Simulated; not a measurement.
Consider the ligand exchange at the Si–O bond: `C=C[Si](N)(F)O[SiH3]` + NH₃ → `C=C[Si](N)(N)F` + `O[SiH3]`.

Computed with an electronic-structure code on PBE0-D4/def2-TZVP structures; ΔE is electronic, products minus reactants. CBS: MP2 limit from def2 TZ/QZ plus the TZ coupled-cluster correction, frozen cores. This one scheme is used for every species. DFT in def2-TZVPP. B3LYP here is the variant with VWN-RPA as its local correlation; programs differ in this. Each species was taken in one conformer, which may not be the lowest.

`C=C[Si](N)(F)O[SiH3]`:

Z-matrix (Å, degrees):
```
Si
C 1 1.843
F 1 1.598 2 111.0
N 1 1.694 2 110.4 3 -116.8
O 1 1.626 2 108.8 3 116.5
C 2 1.331 1 123.2 3 -122.2
H 2 1.089 1 118.5 3 58.7
H 4 1.006 1 120.7 2 -47.4
H 4 1.007 1 121.4 2 162.2
Si 5 1.633 1 149.9 2 -92.0
H 6 1.086 2 122.2 1 -179.4
H 6 1.086 2 121.6 1 0.6
H 10 1.485 5 109.0 1 -130.3
H 10 1.487 5 109.0 1 110.7
H 10 1.485 5 110.9 1 -9.7
```

NH₃:

Cartesian coordinates in Å:
```
N 0.128 0.133 -0.213
H 0.779 -0.114 0.522
H -0.593 0.705 0.209
H -0.314 -0.725 -0.519
```

`C=C[Si](N)(N)F`:

```xyz
13

C    -0.892    1.644   -1.341
C    -0.374    0.436   -1.126
Si    0.170   -0.164    0.541
N    -0.704   -1.575    0.890
N     1.814   -0.540    0.780
F    -0.085    1.080    1.525
H    -1.034    2.350   -0.528
H    -1.192    1.979   -2.330
H    -0.256   -0.227   -1.982
H    -1.653   -1.689    0.577
H    -0.507   -2.121    1.713
H     2.220   -1.363    0.367
H     2.493    0.190    0.913
```

`O[SiH3]`:

```xyz
6

O     0.721   -1.046    0.167
Si   -0.094    0.381    0.049
H     0.360   -1.807   -0.289
H    -0.196    0.841   -1.363
H     0.685    1.360    0.842
H    -1.475    0.272    0.595
```

| level | ΔE (kJ/mol) | difference from CCSD(T)/CBS |
| --- | --- | --- |
| PBE-D4 | 55.1 | -8.0 |
| r2SCAN-D4 | 60.7 | -2.4 |
| PBE0-D4 | 58.7 | -4.4 |
| B3LYP-D4 | 65.1 | 2.0 |
| ωB97X-V | 61.0 | -2.1 |
| ωB97M-V | 60.6 | -2.5 |
| B2PLYP | 60.7 | -2.4 |
| PBE | 50.9 | -12.2 |
| r2SCAN | 59.2 | -3.9 |
| PBE0 | 54.6 | -8.5 |
| B3LYP | 58.6 | -4.5 |
| HF/def2-TZVPP | 69.9 | 6.8 |
| MP2/def2-TZVPP | 61.6 | -1.5 |
| SCS-MP2/def2-TZVPP | 63.2 | 0.1 |
| CCSD/def2-TZVPP | 64.1 | 1.0 |
| CCSD(T)/def2-TZVPP | 63.2 | 0.1 |
| HF/def2-QZVPP | 71.6 | 8.5 |
| MP2/def2-QZVPP | 62.1 | -1.0 |
| SCS-MP2/def2-QZVPP | 63.6 | 0.5 |
| HF/CBS(def2) | 71.8 | 8.7 |
| MP2/CBS(def2) | 61.5 | -1.6 |
| CCSD/CBS(def2) | 63.9 | 0.8 |
| CCSD(T)/CBS | 63.1 | 0 |

Largest T1 diagnostic among the species: 0.011.

The D4 term adds +6.5 kJ/mol with B3LYP and +4.1 kJ/mol with PBE0; it sums over pairs of atoms, weighted by their polarisabilities, and B3LYP, whose exchange is more repulsive, gets the larger term. In def2-TZVPP, CCSD(T) changes the Hartree–Fock value by −6.7 kJ/mol (the triples alone add −0.8 kJ/mol) and MP2 changes it by −8.3 kJ/mol.

CCSD(T)/CBS has its own doubt, a few kJ/mol and more with outer-core shells, so smaller differences from it don't rank the levels.

Wall times of runs on species here (4 to 15 atoms): PBE0-D4/def2-TZVPP single point (4 runs), 0.46 to 4.3 s each on 2 threads, plus one NVIDIA H100 GPU for 2 of the runs; B3LYP-D4/def2-TZVPP single point (4 runs), 0.83 to 4.9 s each on 2 threads, plus one NVIDIA H100 GPU for 2 of the runs; r2SCAN-D4/def2-TZVPP single point (4 runs), 1.4 to 4.4 s each on 2 threads, plus one NVIDIA H100 GPU for 2 of the runs; MP2/def2-QZVPP single point (3 runs), 4.3 to 4.7 s each on 2 threads, plus one NVIDIA H100 GPU for 2 of the runs; CCSD(T)/def2-QZVPP single point, 10 s on 2 threads; PBE0-D4/def2-TZVP vibrational analysis (2 runs), 7.5 to 22 s each on 2 threads. The processor was AMD EPYC 7R13 (where recorded). Some hosts and some GPUs were shared, so the times are rough. The program was a development build.
